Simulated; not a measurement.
The program was given this input:
Input:
```yaml
crystal:
  periodic: [false, false, false]
  atoms:
    - {symbol: C, position_ang: [-0.00000000, -0.00000000, -0.47996454]}
    - {symbol: C, position_ang: [0.00000000, 0.00000000, 0.74605881]}
    - {symbol: H, position_ang: [-0.00000000, -0.00000000, -1.59656562]}
basis:
  gaussian:
    orbitals: aug-cc-pVDZ
total_charge: -1
magnetization: {spin_polarized: false}
correlation: {method: mp2}
```

Task: What does this run give for the number of basis functions, MP2 correlation energy, total energy?

Result: 
| Quantity | Value |
|---|---|
| number of basis functions | 55 |
| MP2 correlation energy | -0.2690 Eh |
| total energy | -76.4838 Eh |

The two carbon 1s orbitals are kept frozen in the MP2 step.
